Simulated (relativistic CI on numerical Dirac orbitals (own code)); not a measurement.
# Radial parameters of At¹⁴⁺

Computed by Dirac-Coulomb-Breit CI, KLI orbitals optimised for each configuration, QED by a radiative potential, unscaled Slater integrals (own radial code, finite nucleus).

Slater integrals F^k, G^k are unscaled and averaged over j, outside the closed core [Kr] 4d10 4f14; ζ comes from projecting the Hamiltonian with its Breit term on Σ l·s of the shell.

- 5s2 5p6 5d3: F^2(5d,5d) = 109680, F^4(5d,5d) = 75377, ζ(5d) = 16997 cm⁻¹; <r>(5d) = 0.965, <r^2>(5d) = 1.045 (bohr units).
- 5s2 5p6 5d2 5f: F^2(5d,5d) = 109780, F^4(5d,5d) = 75425, ζ(5d) = 17216, F^2(5d,5f) = 92503, F^4(5d,5f) = 61691, G^1(5d,5f) = 111900, G^3(5d,5f) = 70721, G^5(5d,5f) = 51164, ζ(5f) = 1721 cm⁻¹; <r>(5d) = 0.9633, <r^2>(5d) = 1.042, <r>(5f) = 1.187, <r^2>(5f) = 1.596 (bohr units).
- 5s2 5p5 5d4: ζ(5p) = 181020, F^2(5d,5d) = 109850, F^4(5d,5d) = 75495, F^2(5p,5d) = 114690, G^1(5p,5d) = 141690, G^3(5p,5d) = 90098, ζ(5d) = 17177 cm⁻¹; <r>(5p) = 0.8399, <r^2>(5p) = 0.7891, <r>(5d) = 0.9632, <r^2>(5d) = 1.042 (bohr units).

Q: Give the Racah parameters of the d shell in 5s2 5p6 5d3.

A: B = F²/49 − 5F⁴/441 = 1384 cm⁻¹ and C = 35F⁴/441 = 5982 cm⁻¹.

In this model ζ of a weakly bound d, f or g electron outside closed shells comes out too small, for d by up to a factor of two or three and at times with the wrong sign; that of an outer p electron is too small as well.

Averages of the first 10 configurations, taken without configuration mixing, which lowers the lowest level and can move excited configurations by several eV; other configurations of the list can lie among them:

```
   Configuration  Parity  States  Average energy above the lowest level (eV)
     5s2 5p6 5d3    even     120                                        11.2
  5s2 5p6 5d2 5f     odd     630                                       101.8
     5s2 5p5 5d4     odd    1260                                       104.4
  5s2 5p6 5d2 6s    even      90                                        74.7
  5s2 5p6 5d2 6p     odd     270                                       101.9
  5s2 5p6 5d2 5g    even     810                                       166.1
      5s 5p6 5d4    even     420                                       182.5
5s2 5p6 5d 5f 6s     odd     280                                       166.9
5s2 5p6 5d 6s 6p     odd     120                                       166.9
  5s2 5p6 5d2 6d    even     450                                       137.5
```

Time and hardware: the calculation behind this took 5.5 s (wall time) on one thread of Arm Neoverse N1. The host was shared, so the time is rough.
